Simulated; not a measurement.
Ideal-gas functions of `[OH][In]([OH])[SH]` at 500 K and 1 bar, from a frequency run at PBE0-D4/def2-TZVP.

Molar mass 181.91 g/mol, point group Cs (symmetry number 1), electronic degeneracy 1, moments of inertia 97.771, 216.945, 314.716 u Å². Harmonic wavenumbers (cm⁻¹, unscaled): 87, 123, 128, 212, 273, 309, 359, 603, 614, 682, 809, 839, 2707, 3879, 3893.

Use S(trans) = R[1.5 ln M + 2.5 ln T − 1.1517]; rotational temperatures θ = 24.2544 K / I; S(rot) = R[ln(√π/σ · √(T³/θAθBθC)) + 1.5]; for each mode x = 1.438777 ν̃/T, S = R[x/(eˣ − 1) − ln(1 − e⁻ˣ)] and H = RT x/(eˣ − 1); 1 cm⁻¹ = 0.0119627 kJ/mol; R = 8.31446 J/(mol·K).

Question: By hand: the entropy, in J/(mol·K).

Answer: Translation 184.5. Rotation: θ = 0.2481, 0.1118, 0.0771 K, giving 120.3. Vibration, mode by mode: 19.85, 16.99, 16.67, 12.55, 10.53, 9.56, 8.40, 4.70, 4.59, 3.93, 2.94, 2.75, 0.03, 0.00, 0.00, in all 113.5. Electronic 0.0. Sum 418.3 J/(mol·K).

Question: By hand: H − E and G − E in kJ/mol, counted from the electronic energy.

Answer: Zero-point energy ½ × 15517 × 0.0119627 = 92.8; thermal vibration 27.7; translation, rotation and pV give 4 RT = 16.6. H − E = 137.1 kJ/mol, and G − E = 137.1 − 500 × 418.3/1000 = -72.1 kJ/mol.

Vibration gives 27 % of the entropy, 53.5 J/(mol·K) of it from the modes under 150 cm⁻¹: soft modes count most, and the harmonic formula is weakest for them. The sum counts one conformer and one mirror image; others add a mixing term.

Wall-clock times of runs on this molecule (7 atoms): PBE0-D4/def2-TZVP relaxation, 16 s; PBE0-D4/def2-TZVP vibrational analysis, 67 s. They ran on 4 threads of Arm Neoverse V2. The hosts were shared, and the program was a development build.
